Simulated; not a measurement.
All-electron atom: the uranium ion U10+ in [Hg] 6p2.

Calculated with a radial shooting solver on a logarithmic mesh with Libxc functionals: Dirac Kohn-Sham, PBE, spin-unpolarised, spherical densities, point nucleus; open shells are shared between the two j in proportion to 2j + 1.

Energy parts (eV):
total: -763536.57
kinetic: 937286.62
electron-nucleus: -1960560.12
Hartree: 272618.81
exchange-correlation: -12881.88

Orbitals (lengths in bohr, moments of r in powers of bohr; r(90%) holds 90 % of the orbital's charge):
orbital,occ.,eigenvalue (eV),r(90%)
1s1/2,2,-115982.1,0.0253
2s1/2,2,-21778.86,0.0894
2p1/2,2,-20999.66,0.0775
2p3/2,4,-17169.85,0.0910
3s1/2,2,-5607.216,0.217
3p1/2,2,-5254.447,0.209
3p3/2,4,-4371.912,0.235
3d3/2,4,-3815.912,0.210
3d5/2,6,-3636.996,0.217
4s1/2,2,-1537.049,0.458
4p1/2,2,-1378.367,0.461
4p3/2,4,-1148.055,0.512
4d3/2,4,-896.1164,0.521
4d5/2,6,-853.7611,0.536
4f5/2,6,-522.8940,0.545
4f7/2,8,-511.8405,0.553
5s1/2,2,-451.8917,0.937
5p1/2,2,-390.0688,0.981
5p3/2,4,-334.6256,1.09
5d3/2,4,-243.3044,1.22
5d5/2,6,-234.7503,1.25
6s1/2,2,-173.8405,1.86
6p1/2,0.666667,-152.3814,1.99
6p3/2,1.33333,-138.3757,2.17

The highest occupied level is 6p3/2 at -138.38 eV. The density falls to 0.001 e/bohr^3 at r = 2.76 bohr. Summed over all electrons, <r^2> = 27.08 bohr^2, which gives a Langevin (diamagnetic) susceptibility term of -21.5 x 10^-6 cm^3/mol. For comparison, the ionisation energy in NIST's Atomic Spectra Database is 158 eV (theoretical). In exact Kohn-Sham theory the highest level is minus the ionisation energy; the functional's error, spin-orbit coupling or QED terms that a run lacks, the filling of open shells and the uncertainty of a tabulated value can all part the two.

Beside tabulated values, note that spin-unpolarised runs miss the spin-polarisation part of the exchange energy of open shells.

Timing: the run behind this took 0.18 s of wall time on one thread (processor not recorded).
